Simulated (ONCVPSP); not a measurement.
**Plane-wave convergence, ONCV potential for Ru (Z = 44)**

```json
{
 "Element": "Ru",
 "Generator": "ONCVPSP 4.0.1",
 "Type": "optimised norm-conserving Vanderbilt (ONCV)",
 "Functional": "PBE",
 "Relativity": "scalar-relativistic",
 "Frozen core": "[Ar] 3d10 4s2",
 "Valence charge": "14",
 "Reference configuration": "4p6 4d7 5s1",
 "Partial waves": "5s: rc 2.90 bohr, ncon 4, nbas 9, qcut 3 1/bohr, 1 projector; 4p: rc 1.35 bohr, ncon 3, nbas 8, qcut 12 1/bohr, 1 projector; 4d: rc 1.30 bohr, ncon 4, nbas 8, qcut 7.3 1/bohr, 2 projectors, debl 3.5 Ha",
 "Local potential": "polynomial inside 0.85 bohr (lpopt 4, dvloc0 0 Ha)",
 "Core correction": "Teter function, fcfact 3.75, rcfact 1.65"
}
```

**Question.** For each optimised wave give the share of its norm inside rc, the residual kinetic energy above qcut (Ha) and the cutoffs (Ha) for errors of 10, 1, 0.1 and 0.01 mHa per electron.

**Answer.**

```tsv
wave	norm inside rc	residual KE	10 mHa	1 mHa	0.1 mHa	0.01 mHa
5s	0.408	3.6e-05	2.0	3.2	4.1	10.9
4p	0.744	1.8e-08	31.0	41.7	50.3	57.1
4d	0.368	4.7e-04	18.9	24.9	47.4	129.5
d projector 2	0.085	1.5e-03	21.1	27.7	47.8	149.6
```

The occupied waves need 42 Ha and 50 Ha for 1 and 0.1 mHa. Note: ghosts flagged at negative energy: s at -270.4 eV; no localised positive-energy state flagged. A true bound ghost makes a file unfit for plane-wave use. 4 of 4 tests not solved or not reliable.

Run time: the ONCVPSP run behind this took 3 s of wall time on one thread (processor not recorded).
